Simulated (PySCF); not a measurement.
**Spin-rotation constants: SMILES CC#N->B(F)(F)F, C₂H₃BF₃N**

Geometry:
```json
{"atom": "B1", "x (Å)": "0.000", "y (Å)": "0.006", "z (Å)": "-2.167"}
{"atom": "N2", "x (Å)": "-0.037", "y (Å)": "0.020", "z (Å)": "-0.481"}
{"atom": "C3", "x (Å)": "-0.017", "y (Å)": "0.007", "z (Å)": "0.661"}
{"atom": "C4", "x (Å)": "0.003", "y (Å)": "-0.007", "z (Å)": "2.078"}
{"atom": "H5", "x (Å)": "-1.019", "y (Å)": "-0.044", "z (Å)": "2.454"}
{"atom": "H6", "x (Å)": "0.494", "y (Å)": "0.895", "z (Å)": "2.442"}
{"atom": "H7", "x (Å)": "0.551", "y (Å)": "-0.885", "z (Å)": "2.423"}
{"atom": "F8", "x (Å)": "1.318", "y (Å)": "0.004", "z (Å)": "-2.437"}
{"atom": "F9", "x (Å)": "-0.647", "y (Å)": "1.136", "z (Å)": "-2.497"}
{"atom": "F10", "x (Å)": "-0.645", "y (Å)": "-1.133", "z (Å)": "-2.475"}
```

Method used: GIAO B3LYP/def2-SVP magnetisability, rotational g tensor and spin-rotation constants, non-relativistic, gas phase (PySCF). Geometry: GFN2-xTB.

(1) Give the nuclear spin-rotation constants along the inertial axes (H = +C I·J) beside the isotropic shieldings.

## Answers

(1) Rotational constants 5.0049, 1.3641, 1.3641 GHz. A star marks the isotopologue with that one atom substituted, in its own axes.
| atom | isotope | Caa (kHz) | Cbb (kHz) | Ccc (kHz) | mean (kHz) | σ (ppm) |
| --- | --- | --- | --- | --- | --- | --- |
| B1 | 11B | 0.975 | 0.222 | 0.222 | 0.473 | 111.7 |
| N2 | 14N | 0.054 | 0.236 | 0.236 | 0.176 | 53.8 |
| H5 | 1H | -0.495 | -0.083 | -0.083 | -0.220 | 29.9 |
| H6 | 1H | -0.502 | -0.082 | -0.082 | -0.222 | 29.8 |
| H7 | 1H | -0.508 | -0.081 | -0.081 | -0.223 | 29.8 |
| F8 | 19F | 3.565 | 1.144 | 1.144 | 1.951 | 333.0 |
| F9 | 19F | 3.495 | 1.121 | 1.121 | 1.912 | 335.8 |
| F10 | 19F | 3.526 | 1.131 | 1.131 | 1.929 | 334.6 |
| C3 | 13C* | 0.098 | 0.505 | 0.505 | 0.369 | 92.0 |
| C4 | 13C* | 0.465 | 0.130 | 0.130 | 0.242 | 196.4 |

Where two moments of inertia are equal or nearly so, the constants along those axes are given as their average.
For the geometry as given, no vibrational averaging.

The PySCF run behind this (10 atoms in its input) took 12 s of wall time on one thread of Arm Neoverse V1, with a peak memory of 0.48 GiB. The host was shared with other jobs.
